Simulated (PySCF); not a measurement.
Cl$_{2}$CrO$_{2}$ (SMILES [O]=[Cr](=[O])([Cl])[Cl]), singlet, geometry from GFN2-xTB (such geometries of metal compounds can be far from the true shape); HF/6-31G (PySCF).

A correct input:

The PySCF input:
```python
from pyscf import gto, scf

mol = gto.Mole()
mol.atom = '''
Cr
O  1 1.551020
O  1 1.551020 2 117.653111
Cl 1 2.033845 2 108.028827 3 122.546735
Cl 1 2.033845 2 108.028827 3 -122.546735
'''
mol.basis = '6-31g'
mol.charge = 0
mol.spin = 0
mol.verbose = 4
mol.build()

mf = scf.RHF(mol)
mf.kernel()
```

It converges to -2111.54143 Eh.

Edit:
```diff
 O  1 1.551020 2 117.653111
-Cl 1 2.033845 2 108.028827 3 122.546735
+Cl 1 2.033845 2 1.885459 3 122.546735
 Cl 1 2.033845 2 108.028827 3 -122.546735
```

What does the program do after this edit?

The angle in row 4 of the Z-matrix is in radians. The run ends without an error, but with the wrong result: -2094.68670 Eh against -2111.54143 Eh for the correct input (16.85 Eh). Signs: nuclear repulsion 622.95 Eh in place of 501.76 Eh.

Edit:
```diff
 '''
-mol.basis = '6-31g'
+mol.basis = '6-311g**'
 mol.charge = 0
```

Predict the outcome of the edited job.

6-311G** has no functions for one of the elements. The program stops before any SCF cycle: `pyscf.lib.exceptions.BasisNotFoundError: Basis set not found for Cr in 6-311g**`.

Edit:
```diff
 O  1 1.551020 2 117.653111
-Cl 1 2.033845 2 108.028827 3 122.546735
+Cl 1 108.028827 2 2.033845 3 122.546735
 Cl 1 2.033845 2 108.028827 3 -122.546735
```

Predict the outcome of the edited job.

Distance and angle are swapped in row 4. The run doesn't converge: `SCF not converged.`.
